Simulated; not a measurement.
All-electron atom: the oganesson ion Og0.375+ in [Rn] 5f14 6d(up 5, down 4.625) 7s2 7p6 (fractional occupations, a model configuration). Method: scalar-relativistic Kohn-Sham, PBE, spin-polarised, spherical densities, finite nucleus; Fermi nuclear charge, rms radius 6.14 fm (estimated from 0.836 A^(1/3) + 0.57 fm); computed with a radial shooting solver on a logarithmic mesh with Libxc functionals.

Normalised radial functions P(r) = r R(r), r in bohr:

```
   r/bohr * 7s up, o 7p down (the largest magnitude, 0.899, reaches the edge; | marks zero, & curves that meet)
0.0005825                             o *
0.0008021                             o *
 0.001096                             o  *
 0.001497                             o  *
 0.002045                             o  *
 0.002817                             o  *
 0.003848                             |o *
 0.005257                             |o*
 0.007182                             |&
  0.00989                            *| o
  0.01351                           * | o
  0.01846                         *   |  o
  0.02542                         *   |  o
  0.03473                           * |o
  0.04744                            o| *
  0.06481                          o  |     *
  0.08926                          o  |  *
   0.1219                         *   o
   0.1666                     *       |    o
   0.2276                             *  o
   0.3134                        o    |         *
   0.4282                       o     |  *
    0.585                *            |  o
   0.7991                   *         |          o
    1.101                             |  o        *
    1.503                 o           |                          *
    2.054        o                    |                      *
    2.829          o                  |         *
    3.864                  o          |  *
    5.279                         o   *
    7.212                            o*
```

7s up: eigenvalue -31.706 eV, 6 radial nodes at r = 0.00875, 0.0398, 0.105, 0.226, 0.453, 0.936 bohr, <r> = 1.77 bohr, 90 % of the charge inside 2.52 bohr. 7p down: eigenvalue -10.215 eV, 5 radial nodes at r = 0.0420, 0.119, 0.262, 0.540, 1.18 bohr, <r> = 2.61 bohr, 90 % of the charge inside 3.82 bohr.

Run time: the run behind this took 0.48 s (wall time) on one thread (processor not recorded).
